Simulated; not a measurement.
Reactions of CH5AlSeSi (`[SeH][SiH]1[CH2][AlH]1`).

Calculated with an electronic-structure code (gas phase, PBE0-D4/def2-TZVP geometries, no zero-point term in ΔE). CCSD(T)/CBS is the MP2 limit (def2-TZVPP, def2-QZVPP) plus CCSD(T) − MP2 in def2-TZVPP, frozen cores. This one scheme is used for every species, atoms too. No spin–orbit coupling; open shells (•) take unrestricted orbitals. Spin–orbit coupling would lower the free atoms: a little for Al, C, Si; clearly for Se. def2 core potentials past Kr. For In, Se outer-core shells are correlated without core-valence functions, so the limit isn't a true one: a few kJ/mol of doubt a bond, and 10 to 20 or more in all where bonds break to atoms. Scalar relativity is left out up to krypton. Each species was taken in one conformer, which may not be the lowest.

Task: Order these by ΔE at CCSD(T)/CBS, lowest first. (Estimate.)
A. `[SeH][SiH]1[CH2][AlH]1` + H₂O → `O[SiH]1[CH2][AlH]1` + H₂Se
B. `[SeH][SiH]1[CH2][AlH]1` + `[F][InH2]` → `[F][InH][SeH]` + `[CH2]1[AlH][SiH2]1`
C. `[SeH][SiH]1[CH2][AlH]1` + `[SiH3][SiH3]` → `[SiH3][SiH2][SiH]1[CH2][AlH]1` + H₂Se
D. `[SeH][SiH]1[CH2][AlH]1` + HCl → `Cl[SiH]1[CH2][AlH]1` + H₂Se
E. `[SeH][SiH]1[CH2][AlH]1` + H–F → `F[SiH]1[CH2][AlH]1` + H₂Se
F. `[SeH][SiH]1[CH2][AlH]1` + `[CH3][Zn][F]` → `[F][Zn][CH2][SeH]` + `[CH2]1[AlH][SiH2]1`
G. `[SeH][SiH]1[CH2][AlH]1` + `C[SiH3]` → `C[SiH2][SiH]1[CH2][AlH]1` + H₂Se
H. `[SeH][SiH]1[CH2][AlH]1` → Al• + C• + 5 H• + Se• + Si•

Result: E (-53.0 kJ/mol), B (-44.9 kJ/mol), D (-24.0 kJ/mol), A (-7.4 kJ/mol), C (+48.8 kJ/mol), G (+57.4 kJ/mol), F (+125.9 kJ/mol), H (+2684.9 kJ/mol).

Largest T1 diagnostic: 0.018, for Al•.

Wall-clock times of runs on species here (2 to 14 atoms): PBE0-D4/def2-TZVPP single point (17 runs), 0.15 to 5 s each; PBE0-D4/def2-TZVP relaxation (17 runs), 0.65 to 94 s each. They ran on 2 to 4 threads of various AMD EPYC, Arm Neoverse and Intel Xeon processors (where recorded). Some hosts were shared with other jobs. The program was a development build.
